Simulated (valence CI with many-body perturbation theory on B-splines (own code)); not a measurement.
The numbers below are computed, except where a source is named.
# Energy levels of Fr⁵⁺

Level of theory: valence CI with perturbative core correlation (CI+MBPT): four valence electrons over a frozen Dirac-Fock core [Xe] 4f14 5d10, a basis of 11 s, 11 p, 9 d, 7 f, 5 g, 2 h, 1 i functions for each j, with the one-electron correlation potential Σ1 (screened to all orders), the two-electron term Σ2, the three-electron term Σ3, Breit, model QED; selected single and double excitations, second order for the rest, scaled by the run's own slope (own B-spline code, finite nucleus).

Against measured spectra of neutral and singly charged lanthanides and actinides this method errs by a few hundred cm⁻¹ within a configuration and by up to about 5,000 between configurations. No measured levels were compared; by estimate levels hold to about 250 cm⁻¹ or 0.2 % of their energy and the worst to 1 %, as in measured heavy ions of charge 2 to 7; those with d or f electrons hold less well. Core correlation moves these levels by up to 16000 cm⁻¹, and in measured spectra 5 to 20 % of such shifts remained as error; rates that hang on mixing are uncertain with them. The list stops below the first excitations out of the core.

Levels 46 to 52 of 52, with energies above the lowest level, (6s^2 6p1/2^2) J=0. "Leading %" is the weight of the configuration and term that name the level; weights of strongly mixed levels are sums over their largest components and can fall short. In the jj column 3d3/2^4 stands for four electrons in 3d with j = 3/2.

```json
{"No.": "46", "Configuration": "6s²6p7p", "Term": "³D", "J": "2", "E (eV)": "36.224", "Leading %": "54", "Leading jj": "6s^2 6p1/2 7p3/2 (96 %)", "Second component": "26 % 6s²6p7p ¹D"}
{"No.": "47", "Configuration": "6s6p³", "Term": "¹P°", "J": "1", "E (eV)": "36.539", "Leading %": "36", "Leading jj": "6s 6p3/2^3 (57 %)", "Second component": "19 % 6s²6p6d ¹P°"}
{"No.": "48", "Configuration": "5f6s6p²", "Term": "⁵G°", "J": "2", "E (eV)": "38.179", "Leading %": "58", "Leading jj": "5f5/2 6s 6p1/2^2 (83 %)", "Second component": "22 % 5f6s6p² ³F°"}
{"No.": "49", "Configuration": "5f6s6p²", "Term": "⁵G°", "J": "3", "E (eV)": "38.409", "Leading %": "38", "Leading jj": "5f5/2 6s 6p1/2^2 (61 %)", "Second component": "19 % 5f6s6p² ⁵F°"}
{"No.": "50", "Configuration": "6s6p²6d", "Term": "⁵F", "J": "1", "E (eV)": "38.675", "Leading %": "60", "Leading jj": "6s 6p1/2^2 6d3/2 (85 %)", "Second component": "22 % 6s6p²6d ³D"}
{"No.": "51", "Configuration": "5f6s6p²", "Term": "⁵D°", "J": "4", "E (eV)": "38.830", "Leading %": "29", "Leading jj": "5f7/2 6s 6p1/2^2 (84 %)", "Second component": "22 % 5f6s6p² ⁵F°"}
{"No.": "52", "Configuration": "6s6p²6d", "Term": "⁵F", "J": "2", "E (eV)": "38.893", "Leading %": "34", "Leading jj": "6s 6p1/2^2 6d3/2 (76 %)", "Second component": "16 % 6s6p²6d ⁵D"}
```

The run behind this took 8.2 min on one thread of Intel Xeon at 2.3 GHz. The host was shared with other jobs.
